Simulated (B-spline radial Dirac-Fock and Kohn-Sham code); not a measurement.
Magnetic form factor of the 4f shell of Rn³⁴⁺

System: Rn³⁴⁺, configuration 1s2 2s2 2p6 3s2 3p6 3d10 4s2 4p6 4d10 4f6.

The run's input, task.json:

```json
{"items": [{
  "Z": 86,
  "q": 34,
  "cfg": [[1, 0, 2], [2, 0, 2], [2, 1, 6], [3, 0, 2], [3, 1, 6], [3, 2, 10], [4, 0, 2], [4, 1, 6], [4, 2, 10], [4, 3, 6]],
  "A": 222,
  "rrms": 5.6915,
  "do": ["scatter"],
  "s": [0.0, 0.05, 0.1, 0.15, 0.2, 0.25, 0.3, 0.35, 0.4, 0.45, 0.5, 0.6, 0.7, 0.8, 0.9, 1.0, 1.1, 1.2, 1.4, 1.6, 1.8, 2.0, 2.5, 3.0, 3.5, 4.0, 5.0, 6.0],
  "pz": [0, 0.1, 0.2, 0.3, 0.4, 0.5, 0.6, 0.8, 1.0, 1.2, 1.4, 1.6, 1.8, 2.0, 2.5, 3.0, 4.0, 5.0, 7.0, 10.0, 15.0, 20.0, 30.0, 40.0, 60.0, 100.0],
  "hv_scatter": [2000, 8047.8, 17479.3, 20000, 30000, 50000, 100000, 1000000]
}]}
```

Run with: `python xray_run.py task.json out`

Method: configuration-average Dirac-Fock orbitals. Computed with an atomic code on a B-spline grid. ⟨j_K⟩ is the integral of the 4f radial density with the spherical Bessel function j_K(4πsr), s = sin θ/λ.

```
s (Å⁻¹)    ⟨j0⟩    ⟨j2⟩    ⟨j4⟩    ⟨j6⟩
      0  1.0000  0.0000  0.0000  0.0000
   0.05  0.9974  0.0010  0.0000  0.0000
    0.1  0.9897  0.0041  0.0000  0.0000
   0.15  0.9769  0.0092  0.0000  0.0000
    0.2  0.9593  0.0161  0.0001  0.0000
   0.25  0.9371  0.0248  0.0002  0.0000
    0.3  0.9106  0.0351  0.0005  0.0000
   0.35  0.8803  0.0466  0.0009  0.0000
    0.4  0.8465  0.0593  0.0015  0.0000
   0.45  0.8097  0.0728  0.0024  0.0001
    0.5  0.7704  0.0869  0.0035  0.0001
    0.6  0.6862  0.1159  0.0068  0.0003
    0.7  0.5979  0.1442  0.0116  0.0006
    0.8  0.5090  0.1701  0.0179  0.0012
    0.9  0.4230  0.1921  0.0258  0.0022
      1  0.3422  0.2093  0.0350  0.0036
    1.1  0.2686  0.2212  0.0452  0.0057
    1.2  0.2035  0.2277  0.0559  0.0083
    1.4  0.1000  0.2257  0.0772  0.0155
    1.6  0.0304  0.2079  0.0954  0.0248
```

Radial moments of the shell: ⟨r²⟩ = 0.1410, ⟨r⁴⟩ = 0.03226, ⟨r⁶⟩ = 0.01096 in powers of bohr.
